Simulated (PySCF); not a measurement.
Someone meant to run M06L/aug-cc-pVDZ run with PySCF on Cl₂, charge +1, doublet, at a GFN2-xTB geometry (a state made from the parent by changing its charge; the spin is typed, not shown lowest).

Input for PySCF:
```python
from pyscf import gto, scf, dft

mol = gto.M(
    atom='''
Cl   -0.00000000   -0.00000000   -0.98043196
Cl    0.00000000    0.00000000    0.98043196
''',
    basis='aug-cc-pvdz',
    charge=1,
    spin=1,
    verbose=4,
)

mf = dft.UKS(mol)
mf.xc = 'm06l'
mf.kernel
print('E =', mf.e_tot)
```

It wrote (shortened):

```
PySCF version 2.14.0

[INPUT] verbose = 4
[INPUT] num. atoms = 2
[INPUT] num. electrons = 33
[INPUT] charge = 1
[INPUT] spin (= nelec alpha-beta = 2S) = 1
[INPUT] symmetry False subgroup None
[INPUT] Mole.unit = angstrom
[INPUT] Symbol           X                Y                Z      unit          X                Y                Z       unit  Magmom
[INPUT]  1 Cl     0.000000000000   0.000000000000  -0.980431960000 AA    0.000000000000   0.000000000000  -1.852747888171 Bohr   0.0
[INPUT]  2 Cl     0.000000000000   0.000000000000   0.980431960000 AA    0.000000000000   0.000000000000   1.852747888171 Bohr   0.0

nuclear repulsion = 77.9922626940272
number of shells = 16
number of NR pGTOs = 100
number of NR cGTOs = 54
basis = aug-cc-pvdz
ecp = {}
E = 0
```

Problem. What went wrong, and how is it mended?

Solution. mf.kernel was named but not called. No SCF is run; the script ends without an error and prints an energy of 0. Mend: mf.kernel().
```diff
 mf.xc = 'm06l'
-mf.kernel
-print('E =', mf.e_tot)
+mf.kernel()
```
The mended run converges to -919.93820 Eh.
